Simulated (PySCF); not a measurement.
## Finite-field polarisability of F²⁺ (fluorine, charge +2)

[He] 2s2 2p3, high-spin 4S determinant. Computed with PySCF 2.14 in aug-cc-pVQZ (6s5p4d3f2g, 80 functions), with no relativity, point nucleus. Frozen: 1s2. Energy changes in a uniform field (μhartree):

```
axis  F (au)        HF       MP2      CCSD   CCSD(T)
   x   0.013  -107.557  -103.099  -103.174  -103.167
   x   0.026  -430.222  -412.410  -412.708  -412.683
```

(1) Derive α along x at CCSD(T) from the two fields.

(2) And the mean polarisability at each level?

Results:

(1) With ΔE = −αF²/2 − γF⁴/24, α = −(16 ΔE(F) − ΔE(2F))/(6F²) = 1.221 bohr³.

(2) HF 1.273, MP2 1.220, CCSD 1.221, CCSD(T) 1.221 bohr³.
